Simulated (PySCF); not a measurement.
Isomers of C10H12O, mass 148.089 u with the commonest isotopes. Method used: PBE0-D3(BJ)/def2-SVP geometry optimisation, gas phase (PySCF 2.14.0). One conformer each, none proved a minimum here; rigid rotors.

Question: Order these by rotational constant C, smallest first.
A. `[CH3:1][CH2:2][CH2:3][c:4]1[cH:5][cH:6][c:7]([CH:8]=[O:9])[cH:10][cH:11]1` with C1–C2–C3–C4 -64°, C2–C3–C4–C5 99°, C6–C7–C8–O9 179° (4-propylbenzaldehyde)
B. `[CH2:1]=[C:2]([c:3]1[cH:4][cH:5][cH:6][cH:7][cH:8]1)[C@H:9]([CH3:10])[OH:11]` with C1–C2–C3–C4 -43°, C1–C2–C9–C10 125°, C2–C9–O11–H 70°
C. `[CH3:1][O:2][c:3]1[c:4]([CH3:5])[cH:6][cH:7][c:8]2[c:9]1[CH2:10][CH2:11]2` with C1–O2–C3–C4 -179°

Answer: A (511.2 MHz), B (608.2 MHz), C (672.7 MHz).

Question: Order these by rotational constant A, largest first.
A. `[CH3:1][CH2:2][CH2:3][c:4]1[cH:5][cH:6][c:7]([CH:8]=[O:9])[cH:10][cH:11]1` with C1–C2–C3–C4 -64°, C2–C3–C4–C5 99°, C6–C7–C8–O9 179° (4-propylbenzaldehyde)
B. `[CH3:1][O:2][c:3]1[c:4]([CH3:5])[cH:6][cH:7][c:8]2[c:9]1[CH2:10][CH2:11]2` with C1–O2–C3–C4 -179°
C. `[CH2:1]=[C:2]([c:3]1[cH:4][cH:5][cH:6][cH:7][cH:8]1)[C@H:9]([CH3:10])[OH:11]` with C1–C2–C3–C4 -43°, C1–C2–C9–C10 125°, C2–C9–O11–H 70°

Answer: A (2859 MHz), C (2374 MHz), B (1493 MHz).

Question: Order these by radius of gyration √(Σ m r²/M), largest first.
A. `[CH2:1]=[C:2]([c:3]1[cH:4][cH:5][cH:6][cH:7][cH:8]1)[C@H:9]([CH3:10])[OH:11]` with C1–C2–C3–C4 -43°, C1–C2–C9–C10 125°, C2–C9–O11–H 70°
B. `[CH3:1][O:2][c:3]1[c:4]([CH3:5])[cH:6][cH:7][c:8]2[c:9]1[CH2:10][CH2:11]2` with C1–O2–C3–C4 -179°
C. `[CH3:1][CH2:2][CH2:3][c:4]1[cH:5][cH:6][c:7]([CH:8]=[O:9])[cH:10][cH:11]1` with C1–C2–C3–C4 -64°, C2–C3–C4–C5 99°, C6–C7–C8–O9 179°

Answer: C (2.664 Å), A (2.453 Å), B (2.262 Å).

| SMILES | point group | Ia (u·Å²) | Ib (u·Å²) | Ic (u·Å²) | κ | μa (D) | μb (D) | μc (D) |
| --- | --- | --- | --- | --- | --- | --- | --- | --- |
| COc1c(C)ccc2c1CC2 | Cs | 338.49 | 425.60 | 751.29 | 0.25 | 0.66 | 1.53 | 0.02 |
| C=C(c1ccccc1)[C@H](C)O | C1 | 212.90 | 738.23 | 830.98 | -0.91 | 0.89 | 0.02 | 1.29 |
| CCCc1ccc(C=O)cc1 | C1 | 176.80 | 936.55 | 988.56 | -0.98 | 3.48 | 1.08 | 0.73 |

Run times: 3 timed runs behind this (PBE0-D3(BJ)/def2-SVP geometry optimisation; inputs of 23 atoms) took 2.3 to 6.3 min of wall time each, on one thread of Arm Neoverse N1 or Intel Xeon Platinum 8488C (where recorded). Some hosts were shared, so the times are rough.
